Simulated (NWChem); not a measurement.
```csv
,SMILES,formula,geometry optimised at
A,F[C@@H]1N=C[SiH2]1,C2H4FNSi,B3LYP/6-31G* (spherical d)
B,F[SiH2]N[SiH2]Cl,Si2NH5ClF,PBE-D3(BJ)/def2-SVP
C,C[Si@@H](F)[SiH3],CH7FSi2,PBE0/def2-SVP
D,[F][Mg][SiH3],MgSiH3F,B3LYP/6-31G* (spherical d)
```

Task: Rank by vertical ionisation energy (ΔSCF), lowest first, as NWChem gives it at CAM-B3LYP/6-31G*. Flexible species stand in one conformer each, which need not be the lowest.

Result: A (9.33 eV), D (9.70 eV), C (10.17 eV), B (10.57 eV)
